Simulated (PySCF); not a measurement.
Match the calculated data to a structure.

All candidates are C7H6F (charge +1).

| technique | computed result |
| --- | --- |
| Triplet | lowest triplet excitation (Tamm–Dancoff): 1.80 eV [TDA wB97X-D/def2-SVPD] |
| UV, strongest line | among the 8 lowest singlet transitions: S2 at 4.69 eV (264 nm, f = 0.347) [TDDFT wB97X-D/def2-SVPD] |
| Rotational structure | rotational constants A, B, C: 3.755, 1.867, 1.247 GHz [GFN2-xTB] |
| Polarisability | 79.5 au [wB97X-D/def2-SVPD] |
| UV, first state | lowest singlet excitation: 2.95 eV (421 nm, f = 0.034) [TDDFT wB97X-D/def2-SVPD] |

The electronic properties come from PySCF, for the isolated species, density fitting. Levels stand in brackets. Geometry: GFN2-xTB; no solvent, vibrations or thermal averaging.

Question: Which candidate is it?
A. `[CH2+]c1ccc(F)cc1`
B. `[CH2+]c1cccc(F)c1`
C. `C#C[C+]1CCC=C1F`

Answer: B. It is `[CH2+]c1cccc(F)c1`. Numbering: `[CH2+:1][c:2]1[cH:3][cH:4][cH:5][c:6]([F:7])[cH:8]1`. S1 is mainly HOMO→LUMO (weight 0.97); the largest Löwdin shares of the orbital it empties are 0.22 on an aromatic CH carbon, 0.20 on the aromatic C–F carbon, 0.18 on an aromatic CH carbon and 0.13 on the aryl fluorine, of the orbital it fills 0.33 on the carbon bonded to C and 2 H, 0.17 on an aromatic CH carbon, 0.12 on an aromatic CH carbon and 0.11 on an aromatic CH carbon. The optimised geometry has point group Cs and is an asymmetric top.

The others, at the same levels:
- `[CH2+]c1ccc(F)cc1` fails: its computed lowest singlet excitation is 3.62 eV (343 nm, f = 0.032) (against 2.95 eV), lowest triplet excitation (Tamm–Dancoff) is 2.51 eV (against 1.80 eV) and rotational constant A is 5.395 GHz (against 3.755 GHz).
- `C#C[C+]1CCC=C1F` fails: its computed lowest singlet excitation is 3.21 eV (387 nm, f = 0.000) (against 2.95 eV), lowest triplet excitation (Tamm–Dancoff) is 2.12 eV (against 1.80 eV) and strongest line among the 8 lowest singlet transitions is S2 at 4.02 eV (309 nm, f = 0.400) (against S2 at 4.69 eV).

Cost: 3 timed runs behind this (TDDFT wB97X-D/def2-SVPD; inputs of 14 atoms) took 36 to 67 s of wall time each, on one thread of AMD EPYC (where recorded). Some hosts were shared with other jobs.
